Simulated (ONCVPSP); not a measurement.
LDA (Perdew-Zunger) ONCV dataset for radium (Ra), scalar-relativistic all-electron reference.

| Property | Result |
| --- | --- |
| Element | Ra |
| Generator | ONCVPSP 4.0.1 |
| Type | optimised norm-conserving Vanderbilt (ONCV) |
| Functional | LDA (Perdew-Zunger) |
| Relativity | scalar-relativistic |
| Frozen core | [Xe] 4f14 5d10 |
| Valence charge | 10 |
| Reference configuration | 6s2 6p6 7s2 |
| Partial waves | 6s+7s: rc 2.85 bohr, ncon 4, nbas 7, qcut 3.2 1/bohr, 2 projectors; 6p: rc 3.10 bohr, ncon 4, nbas 7, qcut 5.6 1/bohr, 2 projectors, debl 1.3 Ha; d scattering state at 0.17 Ha: rc 2.85 bohr, ncon 4, nbas 8, qcut 3.9 1/bohr, local |
| Local potential | the d channel |
| Core correction | Teter function, fcfact 3, rcfact 1.1 |

In the d channel the program set the typed energies aside and used 0.050 Ha.

All-electron outer shells of the reference configuration (LDA (Perdew-Zunger), scalar-relativistic, ld1.x):

| shell | level (eV) | outermost node (bohr) | outermost maximum (bohr) |
| --- | --- | --- | --- |
| 6s | -35.18 | 0.86 | 1.51 |
| 6p | -16.70 | 0.98 | 1.84 |
| 7s | -3.42 | 1.99 | 4.00 |

Estimate the cutoffs (Ha) at which the residual kinetic energy of the hardest occupied pseudo-wave falls to 1 and 0.1 mHa per electron.

7.5 Ha and 9.9 Ha.

What does a ghost test show?

No bound ghost flagged; no localised positive-energy state flagged.

Which valence shell sets the plane-wave cutoff?

6p: 8 Ha for 1 mHa per electron, against 4 Ha for 7s.

Tests: 6s2 6p6 7s1; 6s2 6p6 7s0; 6s2 6p6 7s1.5; 6s2 6p6 7s0 7p2. Which has the largest error in its energy relative to the reference configuration, and how large is it?

6s2 6p6 7s0, with -7.6 meV (all-electron minus pseudo) on +16.00 eV.

Cost: the ONCVPSP run behind this took 5.5 s of wall time on one thread (processor not recorded).
